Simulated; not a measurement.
`[SiH3]C([SiH3])=[Se]` + `[OH][Ge][O][SiH3]` → `[SiH3][O][Ge][O][SiH3]` + `[SiH3]C=[Se]`  (ligand exchange at the Si–C bond)

Calculated with an electronic-structure code (gas phase, PBE0-D4/def2-TZVP geometries, no zero-point term in ΔE). CCSD(T)/CBS adds triple-zeta CCSD(T) − MP2 to the extrapolated MP2 energy (def2 sets, frozen cores). Functionals use def2-TZVPP. For Ge, Se outer-core shells are correlated without core-valence functions, which leaves a few kJ/mol of doubt a bond. Scalar relativity is left out up to krypton. Each species was taken in one conformer, which may not be the lowest.

CCSD(T)/CBS gives -21.9 kcal/mol.

Problem. Another level gave -23.0 kcal/mol. Which?
A. BHLYP/def2-TZVPP
B. SCS-MP2/def2-TZVPP
C. BLYP/def2-TZVPP
D. PBE/def2-TZVPP

Solution. B. SCS-MP2/def2-TZVPP -23.0, BLYP -21.8, BHLYP -25.1, PBE -18.3 kcal/mol.

Problem. What do rigid-rotor, harmonic-oscillator terms from PBE0-D4/def2-TZVP frequencies (298.15 K, 1 bar) make of the CCSD(T)/CBS value? (An estimate is asked.)

Solution. The calculation gave: ΔZPE = +0.2 kcal/mol, ΔH = -21.8 kcal/mol, ΔS = 3 J/(mol·K), ΔG = -22.0 kcal/mol.

Largest T1 diagnostic among the species: 0.015.

From BLYP to BHLYP (50 % exact exchange), in def2-TZVPP and without D4, ΔE moves by −3.3 kcal/mol. Leaving LDA and LC-ωPBE aside and taking each functional with its dispersion term where it has one, the values, not all of them listed here, spread over 6.4 kcal/mol, from BHLYP-D4 to PBE-D4.

CCSD(T)/CBS has its own doubt, a few kJ/mol and more with outer-core shells, so smaller differences from it don't rank the levels.

Wall times of runs on species here (7 to 11 atoms): PBE-D4/def2-TZVPP single point (4 runs), 2 to 4.9 s each on 2 to 4 threads, plus one NVIDIA H100 GPU for one of the runs; PBE0-D4/def2-TZVP vibrational analysis (4 runs), 59 s to 2.3 min each on 2 to 4 threads, plus one NVIDIA H100 GPU for 2 of the runs. They ran on various AMD EPYC, Arm Neoverse and Intel Xeon processors. The hosts and some GPUs were shared with other jobs. The program was a development build.
